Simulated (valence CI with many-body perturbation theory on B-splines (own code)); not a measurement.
The numbers below are computed, except where a source is named.
## Og104+: what the settings do

Method: relativistic CI+MBPT: four valence electrons over a frozen Dirac-Fock core [Ne], radial functions for each j: 6 s, 6 p, 5 d, 3 f, 1 g, with the one-electron correlation potential Σ1, the two-electron term Σ2, the three-electron term Σ3, Breit, model QED; selected CI, second order for the rest, scaled by the run's own slope (own B-spline code, finite nucleus).

The last digits are not significant, and no measured levels were compared; by estimate large intervals hold to a few tenths of a per cent, small ones and those within an open d or f shell to about a per cent. The start configuration was taken from a lighter ion of the sequence.

The reference run has the lowest level (3s^2 3p1/2^2) J=0 and an ionisation energy of 22516.7 eV. Its largest variational space holds 9998 state functions.

Levels are named by their leading jj configuration (3d3/2^4 stands for four electrons in 3d with j = 3/2), which in mixed levels can hold well under half, so a name can repeat and another be missing.

Changed runs:
A. screening of Σ1 on → off; scale of Σ1 1 → 0; scale of Σ2 1 → 0; three-electron term on → off
B. natural orbitals for correlation on → off; Davidson tolerance 2e-05 → 0.0003
C. scale of Σ1 1 → 0; scale of Σ2 1 → 0; three-electron term on → off
D. size limit of the variational space 10000 → 100; second order for the rest on → off (bad on purpose)

Excitation energies of the reference run in eV, and shifts in cm⁻¹:

```
                 Level  Reference       A      B       C       D
(3s^2 3p1/2 3p3/2) J=1     4073.3  -13151  -6177  -13151  +10443
(3s^2 3p1/2 3p3/2) J=2     4085.9  -12574  -6070  -12574  +15445
(3s 3p1/2^2 3p3/2) J=2     4400.6   -7024  -6380   -7024  +11146
(3s 3p1/2^2 3p3/2) J=1     4443.9   -4673  -5948   -4673   +8937
(3s^2 3p1/2 3d3/2) J=2     4470.6   -4855  -7025   -4855  +13412
(3s^2 3p1/2 3d3/2) J=1     4568.2   +4380  -5700   +4380  +10392
(3s 3p1/2^2 3d3/2) J=1     4809.0   +2362  -6895   +2362  +16474
(3s 3p1/2^2 3d3/2) J=2     4824.3   +2985  -6809   +2985  +25008
(3s^2 3p1/2 3d5/2) J=2     5200.2   -5605  -7882   -5605  +13947
(3s^2 3p1/2 3d5/2) J=3     5205.9   -6173  -7351   -6173   +6646
(3s 3p1/2^2 3d5/2) J=3     5528.6   +1054  -7920   +1054   +9692
(3s 3p1/2^2 3d5/2) J=2     5558.5   +1690  -7181   +1690  +26828
Ionisation energy (eV)    22516.7    -2.4   -1.6    -2.4   -0.33
```

Run times: 5 timed runs behind this needed 3.9 to 8.5 s of wall time each (median 7.6 s), on one thread of AMD EPYC 9R45 (Zen 5). The hosts were shared with other jobs, which can slow a run.
